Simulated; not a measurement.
The numbers below are computed, except where a source is named.
Species: Mc XVI. Configuration: [Rn] 5f(5/2: 5, 7/2: 8) 6d(3/2: 1, 5/2: 0) (not the ground configuration). Code: a radial shooting solver on a logarithmic mesh with Libxc functionals. Model: Dirac Kohn-Sham, relativistic LDA (MacDonald-Vosko exchange, VWN5 correlation), spin-unpolarised, spherical densities, finite nucleus; Fermi nuclear charge, rms radius 6.1 fm (estimated from 0.836 A^(1/3) + 0.57 fm).

Radial electron density D(r) = 4 pi r^2 rho(r):

```
   r/bohr * D(r) (the largest magnitude, 239, reaches the edge; | marks zero)
0.0008982 |                 *
 0.001037 |                    *
 0.001198 |                       *
 0.001373 |                         *
 0.001585 |                             *
 0.001831 |                                *
 0.002114 |                                   *
 0.002442 |                                       *
  0.00282 |                                          *
 0.003256 |                                            *
 0.003761 |                                              *
 0.004343 |                                                *
 0.005016 |                                                 *
 0.005793 |                                                *
  0.00669 |                                               *
 0.007726 |                                             *
 0.008923 |                                           *
  0.01031 |                                         *
   0.0119 |                                        *
  0.01363 |                                        *
  0.01575 |                                         *
  0.01819 |                                            *
    0.021 |                                               *
  0.02426 |                                                   *
  0.02801 |                                                     *
  0.03235 |                                                    *
  0.03736 |                                                  *
  0.04315 |                                              *
  0.04983 |                                            *
  0.05755 |                                             *
  0.06646 |                                                 *
  0.07676 |                                                     *
  0.08864 |                                                      *
   0.1024 |                                                  *
   0.1182 |                                            *
   0.1355 |                                       *
   0.1564 |                                      *
   0.1807 |                                         *
   0.2086 |                                          *
    0.241 |                                      *
   0.2783 |                             *
   0.3214 |                     *
   0.3712 |                 *
   0.4286 |                 *
    0.495 |                 *
   0.5717 |               *
   0.6603 |            *
   0.7625 |        *
   0.8806 |      *
    1.017 |   *
    1.175 |  *
    1.346 |*
    1.554 *
    1.795 *
    2.073 *
    2.394 *
    2.765 *
    3.193 *
```

D(r) has 5 maxima, at r = 0.00518, 0.0294, 0.0859, 0.202, 0.457 bohr, and minima at 0.0130, 0.0519, 0.148, 0.399 bohr, inside which lie 2.30, 10.50, 30.34, 63.94 electrons.

Cost: the calculation behind this took 0.18 s on one thread (processor not recorded).
